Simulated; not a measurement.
Cn, 112 electrons, occupied as [Rn] 5f14 6d9 7s2 7p1 (a chosen configuration; the ground configuration is not known). All-electron calculation, Dirac Kohn-Sham, PBE, spin-unpolarised, spherical densities, finite nucleus; open shells fill j = l - 1/2 first; Fermi nuclear charge, rms radius 6.07 fm (estimated from 0.836 A^(1/3) + 0.57 fm). Program: a radial shooting solver on a logarithmic mesh with Libxc functionals.

Normalised radial functions P(r) = r R(r) (large component), r in bohr:

r,6d5/2
0.0005292,0.0000
0.0007405,0.0000
0.001036,0.0000
0.001438,0.0000
0.002013,0.0001
0.002817,0.0003
0.003941,0.0007
0.005515,0.0017
0.007718,0.0040
0.01071,0.0093
0.01499,0.0210
0.02098,0.0444
0.02936,0.0860
0.04108,0.1460
0.05749,0.2020
0.08044,0.1934
0.1117,0.0552
0.1563,-0.1824
0.2187,-0.2771
0.306,-0.0068
0.4282,0.3745
0.5992,0.2947
0.8318,-0.2656
1.164,-0.7671
1.629,-0.8199
2.279,-0.5609
3.189,-0.2725
4.463,-0.0935
6.195,-0.0219
8.669,-0.0028
12.13,-0.0002
16.98,0.0000

6d5/2: eigenvalue -9.091 eV, 3 radial nodes at r = 0.121, 0.308, 0.724 bohr, <r> = 1.77 bohr, 90 % of the charge inside 2.70 bohr.

Run time: the run behind this took 0.21 s of wall time on one thread (processor not recorded).
